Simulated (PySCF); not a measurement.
# The third ionisation energy along the noble gases

All values are computed (PySCF 2.14, energy differences of UHF-based or UKS calculations, no spin-orbit coupling). Values in eV. The last column holds reference values (NIST; (s) semi-empirical, (t) theoretical, else measured). Unmarked ones compare directly (S terms, centres of terms, or small fine structure); those marked * lie between the lowest fine-structure levels and include a spin-orbit shift.

```json
{"element": "Ne (aug-cc-pV5Z, non-relativistic)", "configurations": "[He] 2s2 2p4 → [He] 2s2 2p3", "UHF": "61.829", "LDA": "63.649", "PBE": "63.892", "PBE0": "63.740", "r2SCAN": "63.618", "MP2 (valence)": "63.241", "reference": "63.423 *"}
{"element": "Ar (aug-cc-pV(5+d)Z, non-relativistic)", "configurations": "[Ne] 3s2 3p4 → [Ne] 3s2 3p3", "UHF": "39.394", "LDA": "40.849", "PBE": "40.721", "PBE0": "40.721", "r2SCAN": "40.697", "MP2 (valence)": "40.393", "reference": "40.735 ± 0.012 (s) *"}
{"element": "Kr (aug-cc-pV5Z-PP with ECP10MDF, ECP)", "configurations": "[Ar] 3d10 4s2 4p4 → [Ar] 3d10 4s2 4p3", "UHF": "34.338", "LDA": "35.737", "PBE": "35.443", "PBE0": "35.482", "r2SCAN": "35.589", "MP2 (valence)": "35.241", "reference": "35.838 ± 0.02 *"}
{"element": "Xe (aug-cc-pV5Z-PP with ECP28MDF, ECP)", "configurations": "[Kr] 4d10 5s2 5p4 → [Kr] 4d10 5s2 5p3", "UHF": "29.372", "LDA": "30.821", "PBE": "30.482", "PBE0": "30.504", "r2SCAN": "30.525", "MP2 (valence)": "30.194", "reference": "31.05 ± 0.04 (s) *"}
{"element": "Rn (aug-cc-pV5Z-PP with ECP60MDF, ECP)", "configurations": "[Xe] 4f14 5d10 6s2 6p4 → [Xe] 4f14 5d10 6s2 6p3", "UHF": "27.530", "LDA": "29.044", "PBE": "28.673", "PBE0": "28.679", "r2SCAN": "28.611", "MP2 (valence)": "28.332", "reference": "29.4 ± 1 (s) *"}
```

For Rn a determinant mixes LS terms or the coupling is close to jj, so these rows are model values.

"Valence" correlates the outer s and p shells and, in groups 3 to 12 and the f block, the outer d or f shell, open or full, or the next shell where the ion has no valence electron left; the wider scheme adds the next inner shell.
